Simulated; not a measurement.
Species: MgCl₂, net charge 0, triplet state. 
Coordinates optimised at B3LYP-D3(BJ)/def2-TZVP:
```
Mg
Cl 1 2.4046
Cl 1 2.4046 2 68.25
```
Charge 0, spin multiplicity 3.

Parts of the frozen-core correlation energy in def2-SVPD (hartree). Frozen orbitals: 15; correlated occupied orbitals by spin: 9 and 7; virtual: 51 and 53.

```csv
term,value
reference (HF),-1118.29588
MP2 opposite-spin,…
MP2 same-spin,-0.08339
CCSD correlation,-0.32911
(T),-0.00959
T1 diagnostic,0.013
largest doubles amplitude,…
<S^2> of the reference,…
```

Problem. Fill in the missing entries.

Solution. 
- MP2 opposite-spin, value: -0.21816
- largest doubles amplitude, value: 0.040
- <S^2> of the reference, value: 2.021
